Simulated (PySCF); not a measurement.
Choosing a molecule for a target property.

Each SMILES stands for a single optimised conformer of the isolated species, non-relativistic unless stated; the electronic structure was computed with PySCF and density fitting.

Dipoles, sizes and rotational constants follow the conformer. The torsions of the flexible species, by atom-mapped SMILES:
- `[CH3:1][SiH2:2][P:3]([CH3:4])[C:5]([CH3:6])([CH3:7])[CH3:8]`: C1–Si2–P3–C4 156°, Si2–P3–C5–C6 177°
- `[H]/[N:9]=[CH:8]\[c:7]1[c:3]([C:2]#[N:1])[cH:4][s:5][n:6]1`: N6–C7–C8–N9 0°
- `[CH2:1]=[CH:2][C:3]1=[C:4]([CH3:5])[P:6]1[C:7]([F:8])=[C:9]([F:10])[F:11]`: C1–C2–C3–C4 176°, C4–P6–C7–F8 -18°
- `[CH3:1][CH2:2][C@@H:3]1[CH2:4][C:5]([F:6])=[C:7]([F:8])[S@:9]1=[O:10]`: C1–C2–C3–C4 -77°
- `[CH2:1]=[CH:2][c:3]1[cH:4][n:5][n:6]([SiH:7]([CH3:8])[CH3:9])[cH:10]1`: C1–C2–C3–C4 180°, N5–N6–Si7–C8 60°
- `[CH3:1][Si:2]([CH3:3])([CH3:4])[c:5]1[cH:6][cH:7][cH:8][n:9][n:10]1`: C1–Si2–C5–C6 172°

(1) Wanted: HOMO–LUMO gap above 5.7 eV (PBE0/pcSseg-1) and dipole moment above 4 D (PBE0/pcSseg-1), at GFN2-xTB geometries. Which candidate meets both?
A. `C=CC1=C(C)P1C(F)=C(F)F`
B. `C[Si](C)(C)C1=CC=CN=N1`
C. `C[SiH2]P(C)C(C)(C)C`
D. `C(c1cnn([SiH](C)C)c1)=C`
E. `CC[C@@H]1CC(F)=C(F)[S@]1=O`
F. `[H]/N=C\c1nscc1C#N`

## Answers

(1) E. Computed values:
```
                   species  HOMO–LUMO gap  dipole moment
    C[Si](C)(C)C1=CC=CN=N1        5.15 eV         3.71 D
    C=CC1=C(C)P1C(F)=C(F)F        5.45 eV         2.60 D
        [H]/N=C\c1nscc1C#N        5.56 eV         4.75 D
   C(c1cnn([SiH](C)C)c1)=C        5.82 eV         1.74 D
CC[C@@H]1CC(F)=C(F)[S@]1=O        6.59 eV         4.51 D
       C[SiH2]P(C)C(C)(C)C        6.85 eV         1.08 D
```

Time and hardware: 6 timed runs behind this (PBE0/pcSseg-1 NMR shielding; inputs of 12 to 25 atoms) took 26 s to 2.5 min of wall time each (median 59 s), on one thread of various Arm Neoverse and Intel Xeon processors (where recorded). Some hosts were shared with other jobs, which can slow a run.
